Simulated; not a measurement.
All-electron atom: Lr94+ in [He] 2s2 2p5 (the NIST ground configuration). Method: scalar-relativistic Kohn-Sham, PBE, spin-unpolarised, spherical densities, point nucleus; computed with a radial shooting solver on a logarithmic mesh with Libxc functionals.

Unscreened Slater integrals over Kohn-Sham orbitals (hartree).

integral,value
"F0(2p,2p)",20.117
"F2(2p,2p)",9.4150
"F0(2p,2s)",19.546
"G1(2p,2s)",11.520
"F0(2p,1s)",27.699
"G1(2p,1s)",5.0696
"F0(2s,2s)",19.314
"F0(2s,1s)",27.933
"G0(2s,1s)",3.1949
"F0(1s,1s)",85.509

Derived for the open shells (J is the average intra-shell exchange parameter used in DFT+U). 2p: J = F2/5 = 1.883 hartree.

Timing: the calculation behind this took 0.05 s of wall time on one thread (processor not recorded).
